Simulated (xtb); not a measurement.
xtb input (GFN1-xTB):

```bash
xtb mol.xyz --gfn 1 --opt tight --chrg 0 --uhf 0
```
mol.xyz:
```
3

Mg     0.00000000     0.00000000     0.00000000
Cl    -0.00000000    -0.00000000    -2.17569806
Cl     0.00000000     0.00000000     2.17569806
```

Output:

```
-----------------------------------------------------------
     |                   =====================                   |
     |                           x T B                           |
     |                   =====================                   |
     |                         S. Grimme                         |
     |          Mulliken Center for Theoretical Chemistry        |
     |                    University of Bonn                     |
      -----------------------------------------------------------

   xtb is free software: you can redistribute it and/or modify it under
   the terms of the GNU Lesser General Public License as published by
   the Free Software Foundation, either version 3 of the License, or
   (at your option) any later version.

   xtb is distributed in the hope that it will be useful,
   but WITHOUT ANY WARRANTY; without even the implied warranty of
   MERCHANTABILITY or FITNESS FOR A PARTICULAR PURPOSE.  See the
   GNU Lesser General Public License for more details.

   Cite this work as:
   * C. Bannwarth, E. Caldeweyher, S. Ehlert, A. Hansen, P. Pracht,
     J. Seibert, S. Spicher, S. Grimme, WIREs Comput. Mol. Sci., 2020, 11,
     e01493. DOI: 10.1002/wcms.1493

   for GFN2-xTB:
   * C. Bannwarth, S. Ehlert and S. Grimme., J. Chem. Theory Comput., 2019,
     15, 1652-1671. DOI: 10.1021/acs.jctc.8b01176
   for GFN1-xTB:
   * S. Grimme, C. Bannwarth, P. Shushkov, J. Chem. Theory Comput., 2017,
     13, 1989-2009. DOI: 10.1021/acs.jctc.7b00118
   for GFN0-xTB:
   * P. Pracht, E. Caldeweyher, S. Ehlert, S. Grimme, ChemRxiv, 2019, preprint.
     DOI: 10.26434/chemrxiv.8326202.v1
   for GFN-FF:
   * S. Spicher and S. Grimme, Angew. Chem. Int. Ed., 2020, 59, 15665-15673.
     DOI: 10.1002/anie.202004239

   for ALPB and GBSA implicit solvation:
   * S. Ehlert, M. Stahn, S. Spicher, S. Grimme, J. Chem. Theory Comput.,
     2021, 17, 4250-4261. DOI: 10.1021/acs.jctc.1c00471

   for ddCOSMO and CPCM-X implicit solvation:
   * M. Stahn, S. Ehlert, S. Grimme, J. Phys. Chem. A,
     2023, XX, XXXX-XXXX. DOI: 10.1021/acs.jpca.3c04382

   for DFT-D4:
   * E. Caldeweyher, C. Bannwarth and S. Grimme, J. Chem. Phys., 2017,
     147, 034112. DOI: 10.1063/1.4993215
   * E. Caldeweyher, S. Ehlert, A. Hansen, H. Neugebauer, S. Spicher,
     C. Bannwarth and S. Grimme, J. Chem. Phys., 2019, 150, 154122.
     DOI: 10.1063/1.5090222
   * E. Caldeweyher, J.-M. Mewes, S. Ehlert and S. Grimme, Phys. Chem. Chem. Phys.
     2020, 22, 8499-8512. DOI: 10.1039/D0CP00502A

   for sTDA-xTB:
   * S. Grimme and C. Bannwarth, J. Chem. Phys., 2016, 145, 054103.
     DOI: 10.1063/1.4959605

   in the mass-spec context:
   * V. Asgeirsson, C. Bauer and S. Grimme, Chem. Sci., 2017, 8, 4879.
[...]
 classical contributions        ...        0 min,  0.000 sec (  0.224%)
 integral evaluation            ...        0 min,  0.001 sec ( 37.596%)
 iterations                     ...        0 min,  0.000 sec ( 12.757%)
 molecular gradient             ...        0 min,  0.002 sec ( 43.066%)
 printout                       ...        0 min,  0.000 sec (  2.769%)

         :::::::::::::::::::::::::::::::::::::::::::::::::::::
         ::                     SUMMARY                     ::
         :::::::::::::::::::::::::::::::::::::::::::::::::::::
         :: total energy              -9.289266552731 Eh    ::
         :: gradient norm              0.000000055092 Eh/a0 ::
         :: HOMO-LUMO gap              4.014072043416 eV    ::
         ::.................................................::
         :: SCC energy                -9.306148365333 Eh    ::
         :: -> electrostatic           0.024612817159 Eh    ::
         :: repulsion energy           0.017751613839 Eh    ::
         :: dispersion energy         -0.000869801237 Eh    ::
         :: halogen bond corr.         0.000000000000 Eh    ::
         :: add. restraining           0.000000000000 Eh    ::
         :: total charge              -0.000000000000 e     ::
         :::::::::::::::::::::::::::::::::::::::::::::::::::::

           -------------------------------------------------
          |                Property Printout                |
           -------------------------------------------------

    * Orbital Energies and Occupations

         #    Occupation            Energy/Eh            Energy/eV
      -------------------------------------------------------------
         1        2.0000           -0.9307642             -25.3274
         2        2.0000           -0.9095126             -24.7491
         3        2.0000           -0.5304319             -14.4338
         4        2.0000           -0.5010958             -13.6355
         5        2.0000           -0.5010958             -13.6355
         6        2.0000           -0.4879290             -13.2772
         7        2.0000           -0.4844090             -13.1814
         8        2.0000           -0.4844090             -13.1814 (HOMO)
         9                         -0.3368945              -9.1674 (LUMO)
        10                         -0.1572909              -4.2801
        11                         -0.1572909              -4.2801
        12                         -0.0490238              -1.3340
        13                         -0.0490238              -1.3340
        14                         -0.0490032              -1.3334
        15                         -0.0490032              -1.3334
        16                         -0.0488789              -1.3301
        17                         -0.0488789              -1.3301
        18                         -0.0484892              -1.3195
        19                         -0.0344943              -0.9386
       ...                                ...                  ...
        22                          0.3235278               8.8036
      -------------------------------------------------------------
                  HL-Gap            0.1475144 Eh            4.0141 eV
             Fermi-level           -0.4106518 Eh          -11.1744 eV

  Mulliken/CM5 charges         n(s)   n(p)   n(d)
     1Mg    0.55523  0.72834   0.779  0.666  0.000
     2Cl   -0.27761 -0.36417   1.900  5.380 -0.002
     3Cl   -0.27761 -0.36417   1.900  5.380 -0.002

Wiberg/Mayer (AO) data.
largest (>0.10) Wiberg bond orders for each atom

 ---------------------------------------------------------------------------
     #   Z sym  total        # sym  WBO       # sym  WBO       # sym  WBO
 ---------------------------------------------------------------------------
     1  12 Mg   2.135 --     3 Cl   1.067     2 Cl   1.067
     2  17 Cl   1.223 --     1 Mg   1.067     3 Cl   0.155
     3  17 Cl   1.223 --     1 Mg   1.067     2 Cl   0.155
 ---------------------------------------------------------------------------

Topologies differ in total number of bonds
Writing topology from bond orders to xtbtopo.mol

 dipole moment from electron density (au)
     X       Y       Z
   0.0000  -0.0000   0.0000  total (Debye):    0.000

           -------------------------------------------------
Note: The following floating-point exceptions are signalling: IEEE_UNDERFLOW_FLAG IEEE_DENORMAL
normal termination of xtb
          |                Geometry Summary                 |
           -------------------------------------------------

      molecular mass/u    :       95.2109268
   center of mass at/Å    :       -0.0000000       0.0000000       0.0000000
  moments of inertia/u·Å² :        0.1234229E-28   0.3217481E+03   0.3217481E+03
rotational constants/cm⁻¹ :        0.1365843E+31   0.5239389E-01   0.5239389E-01

 * 2 selected distances

     #   Z          #   Z                                           value/Å
     1  12 Mg       2  17 Cl                                      2.1301828 (max)
     1  12 Mg       3  17 Cl                                      2.1301828

 * 1 distinct bonds (by element types)

   Z      Z             #   av. dist./Å        max./Å        min./Å
  12 Mg  17 Cl          2     2.1301828     2.1301828     2.1301828

optimized geometry written to: xtbopt.xyz

           -------------------------------------------------
          | TOTAL ENERGY               -9.289266552731 Eh   |
          | GRADIENT NORM               0.000000055092 Eh/α |
          | HOMO-LUMO GAP               4.014072043416 eV   |
           -------------------------------------------------

------------------------------------------------------------------------
------------------------------------------------------------------------
 total:
 SCF:
 ANC optimizer:
```
